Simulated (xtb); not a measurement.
Molecule: GaBr$_{2}$, net charge 0, doublet state. It need not be the lowest isomer of its formula. SMILES: [Ga]([Br])[Br]

Atoms: Ga1, Br2, Br3. Bonds: Ga1-Br2, Ga1-Br3.

Optimised bond lengths (Å) and angles (degrees) at several levels: GFN-FF with xtb; GFN1-xTB with xtb; GFN2-xTB with xtb.

```tsv
coordinate	GFN-FF	GFN1-xTB	GFN2-xTB
Ga1-Br2	2.276	2.421	(withheld)
Br2-Ga1-Br3	179.9	112.7	(withheld)
```

Task: What belongs in the gaps?

Result: 
- Ga1-Br2, GFN2-xTB: 2.419
- Br2-Ga1-Br3, GFN2-xTB: 117.1
